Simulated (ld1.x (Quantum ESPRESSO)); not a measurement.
Scattering properties, PAW potential for tin (Sn)

ld1.x (Quantum ESPRESSO) 7.5 input, shortened:

```
&input
   title='Sn', zed=50., rel=1, dft='BLYP', iswitch=3,
   config='[Kr] 4d10 5s2 5p0'
 /
 &inputp
   pseudotype=3, lpaw=.true., tm=.true., lloc=-1, rcloc=1.25,
   nlcc=.true., rcore=1.40,
   which_augfun='PSQ', rmatch_augfun=1.20
 /
6
5S  1  0   2.00   0.00  1.65  2.00  0.0
5S  1  0   0.00  -1.55  1.65  2.00  0.0
5P  2  1   0.00   0.00  1.65  1.90  0.0
5P  2  1   0.00   3.75  1.65  1.90  0.0
4D  3  2  10.00   0.00  1.05  1.35  0.0
4D  3  2   0.00   0.30  1.05  1.35  0.0
 &test
   configts(1)='4d10 5s2 5p0'
 /
```

The phase is arctan(r·u′/u) with u = r·R(r), unwrapped; energies in Ry, scanned from -5 to 5 Ry. A pole is an energy at which the radial function vanishes at the test radius. The pseudo phase is shifted by a multiple of π to meet the all-electron one at the reference energy, and phase errors are pseudo minus all-electron; the curves can meet again beyond the range given. Levels narrower than the energy grid can be missing from the lists of poles.

Task: For each channel, where are the poles, and over which energies does the pseudopotential scatter like the atom?

Result:

| channel | radius (bohr) | reference energy (Ry) | poles, all-electron | poles, pseudo | unbroken range about the reference energy with phases within 0.05 rad | phase error 1 Ry above the reference energy (rad) |
| --- | --- | --- | --- | --- | --- | --- |
| s | 2.21 | -1.92 | 0.91 | 0.89 | below 4.1 | -0.000 |
| p | 2.21 | -1.31 | 2.56 | -3.64, 2.56 | above -3.5 | +0.001 |
| d | 2.21 | -3.16 | -2.94 | -2.94 | the whole range | +0.000 |

Note: ghost states, extra bound levels that the all-electron valence spectrum of the same l lacks: s at -240.0 eV, p at -49.5 eV. A true bound ghost makes a file unfit for plane-wave use.

Phases in the d channel:

```csv
E (Ry),all-electron,pseudo
-5.00,1.312,1.312
-4.74,1.296,1.296
-4.48,1.274,1.274
-4.22,1.244,1.244
-3.96,1.193,1.193
-3.70,1.086,1.085
-3.44,0.656,0.656
-3.18,-1.189,-1.190
-2.92,-1.586,-1.586
-2.66,-1.694,-1.694
-2.40,-1.749,-1.749
-2.14,-1.789,-1.789
-1.88,-1.822,-1.822
-1.62,-1.853,-1.853
-1.36,-1.886,-1.886
-1.10,-1.923,-1.923
-0.84,-1.965,-1.965
-0.58,-2.016,-2.016
-0.32,-2.081,-2.081
-0.06,-2.168,-2.168
0.20,-2.287,-2.287
0.46,-2.459,-2.459
0.72,-2.712,-2.712
0.98,-3.061,-3.061
1.24,-3.455,-3.455
1.50,-3.794,-3.794
1.76,-4.036,-4.036
2.02,-4.201,-4.201
2.28,-4.315,-4.315
2.54,-4.397,-4.398
2.80,-4.459,-4.459
3.06,-4.507,-4.507
3.32,-4.545,-4.546
3.58,-4.577,-4.578
3.84,-4.604,-4.604
4.10,-4.627,-4.628
4.36,-4.647,-4.648
4.62,-4.665,-4.666
4.88,-4.681,-4.682
```

The calculation behind this took 5.4 s (wall time) on one thread (processor not recorded).
